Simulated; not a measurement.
Values are calculated unless marked as measured or tabulated.
Species: Ac4+. Configuration: [Hg] 6p5. Code: a radial shooting solver on a logarithmic mesh with Libxc functionals. Model: scalar-relativistic Kohn-Sham, BLYP, spin-polarised, spherical densities, finite nucleus; open shells are filled with parallel spins first (spin-orbit coupling, left out, can overturn this in heavy ions); Fermi nuclear charge, rms radius 5.6697 fm.

Normalised radial functions P(r) = r R(r), r in bohr:

r,6s up,6p down
0.0005662,0.0398,0.0008
0.0006539,0.0441,0.0010
0.0007612,0.0489,0.0012
0.0008791,0.0539,0.0015
0.001015,0.0593,0.0019
0.001182,0.0654,0.0025
0.001365,0.0715,0.0031
0.001576,0.0779,0.0039
0.001835,0.0849,0.0050
0.002119,0.0917,0.0063
0.002448,0.0984,0.0079
0.002849,0.1053,0.0101
0.003291,0.1113,0.0127
0.003831,0.1168,0.0160
0.004424,0.1207,0.0200
0.00511,0.1229,0.0249
0.005948,0.1227,0.0312
0.00687,0.1194,0.0385
0.007934,0.1124,0.0471
0.009236,0.1001,0.0580
0.01067,0.0832,0.0699
0.01232,0.0606,0.0833
0.01434,0.0304,0.0990
0.01656,-0.0037,0.1146
0.01913,-0.0422,0.1301
0.02227,-0.0851,0.1449
0.02572,-0.1245,0.1555
0.0297,-0.1582,0.1602
0.03457,-0.1813,0.1559
0.03993,-0.1851,0.1398
0.04611,-0.1657,0.1096
0.05368,-0.1166,0.0612
0.062,-0.0440,0.0012
0.07218,0.0523,-0.0717
0.08336,0.1472,-0.1402
0.09627,0.2249,-0.1951
0.1121,0.2623,-0.2215
0.1294,0.2353,-0.2027
0.1495,0.1405,-0.1346
0.174,-0.0186,-0.0158
0.201,-0.1876,0.1191
0.2321,-0.3213,0.2405
0.2702,-0.3659,0.3104
0.312,-0.2834,0.2885
0.3604,-0.0874,0.1717
0.4195,0.1849,-0.0302
0.4845,0.4172,-0.2431
0.5595,0.5365,-0.4104
0.6514,0.4779,-0.4721
0.7523,0.2449,-0.3879
0.8688,-0.1047,-0.1729
1.011,-0.4979,0.1433
1.168,-0.7945,0.4546
1.36,-0.9566,0.7176
1.57,-0.9511,0.8548
1.814,-0.8196,0.8666
2.111,-0.6062,0.7621
2.438,-0.3972,0.5951
2.816,-0.2263,0.4114
3.278,-0.1061,0.2424
3.786,-0.0436,0.1269
4.373,-0.0147,0.0561
5.09,-0.0037,0.0193
5.879,-0.0008,0.0056

6s up: eigenvalue -74.297 eV, 5 radial nodes at r = 0.0163, 0.0666, 0.171, 0.379, 0.834 bohr, <r> = 1.57 bohr, 90 % of the charge inside 2.22 bohr. 6p down: eigenvalue -51.903 eV, 4 radial nodes at r = 0.0622, 0.177, 0.411, 0.947 bohr, <r> = 1.88 bohr, 90 % of the charge inside 2.67 bohr.

The calculation behind this took 0.32 s (wall time) on one thread (processor not recorded).
